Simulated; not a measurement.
`CB(O)[SiH2][AlH2]` + H₂ → `CB(O)[SiH3]` + `[AlH3]`  (hydrogenolysis of the Si–Al bond)

Isolated molecules relaxed with PBE0-D4/def2-TZVP; ΔE leaves out vibrations. CCSD(T)/CBS is the MP2 limit (def2-TZVPP, def2-QZVPP) plus CCSD(T) − MP2 in def2-TZVPP, frozen cores. This one scheme is used for every species. Functionals use def2-TZVPP. One conformer a species, not always the lowest.

| level | ΔE (kcal/mol) |
| --- | --- |
| r2SCAN0-D4 | 0.0 |
| CCSD(T)/def2-TZVPP | -1.3 |

Task: What does CCSD(T)/CBS give? (Best estimate.)

Result: Computed: -0.8 kcal/mol. The listed levels differ from it by 0.8, -0.5 kcal/mol.

Largest T1 diagnostic among the species: 0.014.

From BLYP to BHLYP (50 % exact exchange), in def2-TZVPP and without D4, ΔE moves by −2.9 kcal/mol. At CCSD(T), def2-SVP lies −2.5 kcal/mol from the extrapolated value and def2-TZVPP −0.5 kcal/mol.

CCSD(T)/CBS has its own doubt, a few kJ/mol and more with outer-core shells, so smaller differences from it don't rank the levels.

Wall times of runs on species here: PBE0-D4/def2-TZVP vibrational analysis (4 runs), 0.15 s to 3.4 min each. They ran on 2 to 4 threads of Arm Neoverse V1 or Intel Xeon Platinum 8259CL (where recorded). Some shared hosts; development build.
